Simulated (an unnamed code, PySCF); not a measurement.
System: SO₃, charge 0, singlet. SO3 (sulfur trioxide, SMILES O=S(=O)=O).
B3LYP-D3(BJ)/def2-TZVP minimum from the unnamed code:
```xyz
4

O     -0.7068    -1.2388    -0.0328
S      0.0000     0.0000     0.0000
O     -0.7195     1.2319     0.0059
O      1.4264     0.0069     0.0269
```
Charge 0, spin multiplicity 1.

Wanted: enthalpy of formation at 298 K (by atomisation, with rigid-rotor harmonic-oscillator terms from PySCF's Hessian at B3LYP-D3(BJ)/def2-TZVP and the atoms' measured values of the G2/97 table; no spin-orbit terms), in kJ/mol. Radicals and triplets start from unrestricted determinants; spin-orbit coupling is neglected. CBS(X,Y): correlation extrapolated as X^-3, Hartree-Fock from the larger set (Q,5: extrapolated as (X+1)exp(-9√X)). A bracket is a step between two methods taken in the basis named. The functionals are non-relativistic, so their misses hold any scalar relativity. 'core' is core correlation in cc-pwCVTZ (1s frozen past Ne), 'X2C' scalar relativity in cc-pVTZ-DK, both at CCSD(T).

Measured: -94.6 kcal/mol, -395.7 kJ/mol (CRC Handbook, as tabulated in the package chemicals); atomic spin-orbit terms, which the calculations lack, would raise the computed values.

How far off this value is PBE/def2-TZVPD (unnamed code), in which direction, and which of these levels come nearer: r2SCAN/def2-TZVPD, wB97M-V/def2-TZVPD, CCSD(T)/CBS(cc-pV(Q+d)Z,cc-pV(5+d)Z) + core + X2C, CCSD(T)/CBS(cc-pV(Q+d)Z,cc-pV(5+d)Z) + [CCSDT(Q) - CCSD(T)]/cc-pV(D+d)Z + core + X2C?

PBE gives -517.9 kJ/mol, 122.2 kJ/mol below it. Errors of the others: r2SCAN/def2-TZVPD (unnamed code) -31.0; wB97M-V/def2-TZVPD (unnamed code) 10.8; CCSD(T)/CBS(cc-pV(Q+d)Z,cc-pV(5+d)Z) + core + X2C (unnamed code) -5.8; CCSD(T)/CBS(cc-pV(Q+d)Z,cc-pV(5+d)Z) + [CCSDT(Q) - CCSD(T)]/cc-pV(D+d)Z + core + X2C (unnamed code) -13.5 kJ/mol. Nearer than PBE: r2SCAN/def2-TZVPD, wB97M-V/def2-TZVPD, CCSD(T)/CBS(cc-pV(Q+d)Z,cc-pV(5+d)Z) + core + X2C, CCSD(T)/CBS(cc-pV(Q+d)Z,cc-pV(5+d)Z) + [CCSDT(Q) - CCSD(T)]/cc-pV(D+d)Z + core + X2C. The highest level lies 13.5 kJ/mol below the tabulated value. The atomic spin-orbit terms that it lacks would take up part of this, and its step from CCSD(T) to CCSDT(Q) was taken in a double-zeta basis only.
